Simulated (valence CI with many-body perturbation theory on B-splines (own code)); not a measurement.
**Which ion has this spectrum?**

A relativistic CI+MBPT calculation for an atom or ion with 71 electrons gives these levels (cm⁻¹):

```tsv
J	Parity	E	g
3/2	even	0	0.75
5/2	even	287582	1.06
3/2	even	300895	1.16
9/2	even	315246	1.03
1/2	even	315357	1.79
7/2	even	315809	1.04
5/2	even	376216	1.21
7/2	even	597963	1.14
9/2	even	612292	1.13
3/2	even	621818	1.10
1/2	even	629526	1.54
5/2	even	630299	1.34
11/2	even	636659	1.09
7/2	even	656626	1.08
```

The energies are calculated, and their last digits are not significant.

(1) Which is it?
A. Nh42+
B. Fl43+
C. Rg40+
D. Hs37+

Answers

(1) C. Rg40+, ground level (5d3/2^3) J=3/2.

Timing: the calculation behind this took 79 s on one thread of Arm Neoverse V1. The host was shared with other jobs, which can slow a run.
